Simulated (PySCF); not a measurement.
# First hyperpolarisability: SMILES S=Cc1ccco1, C5H4OS

Geometry (Å), atoms numbered from 1 in this order:
```xyz
11

S     2.932    1.126    0.595
C     1.953   -0.084    0.112
C     0.526   -0.036    0.063
C    -0.403    0.938    0.371
C    -1.675    0.377    0.109
C    -1.435   -0.897   -0.339
O    -0.125   -1.153   -0.370
H     2.368   -1.051   -0.217
H    -0.159    1.932    0.740
H    -2.649    0.846    0.233
H    -2.092   -1.702   -0.660
```

Theory: quadratic response CAM-B3LYP/def2-TZVPD first hyperpolarisability, Taylor convention, gas phase in PySCF. Geometry: PBE0-D3(BJ)/def2-SVP.

Give β for the processes computed.

In 10⁻³⁰ esu, Taylor convention; the vector part is βᵢ = ⅓ Σⱼ (βᵢⱼⱼ + βⱼᵢⱼ + βⱼⱼᵢ); β∥ is 3/5 of the vector part along the dipole, the dipole points from − to +:
```
                   process  λ (nm)  β vector norm    β∥  β HRS  depolarisation ratio
           static β(0;0,0)       ∞          10.99  6.58   4.50                  5.18
second harmonic β(−2ω;ω,ω)    1907          12.67  7.59   5.19                  5.16
         Pockels β(−ω;ω,0)    1907          11.50  6.89      –                     –
         Pockels β(−ω;ω,0)    1064          12.81  7.67      –                     –
```

Second harmonics within 0.3 eV of the first excitation or beyond it are left out.

Which lowest excitations, dipole and polarisabilities go with it?

S1 2.20 eV (f = 0.000); S2 3.91 eV (f = 0.459); S3 5.55 eV (f = 0.013); dipole 3.65 D; isotropic α 94.0 au static, 94.8 au at 1907 nm, 96.8 au at 1064 nm, 97.6 au at 953.5 nm.

The PySCF run behind this (11 atoms in its input) needed 57 s of wall time on one thread of Arm Neoverse V1, with a peak memory of 1.2 GiB. The host was shared, so the time is rough.
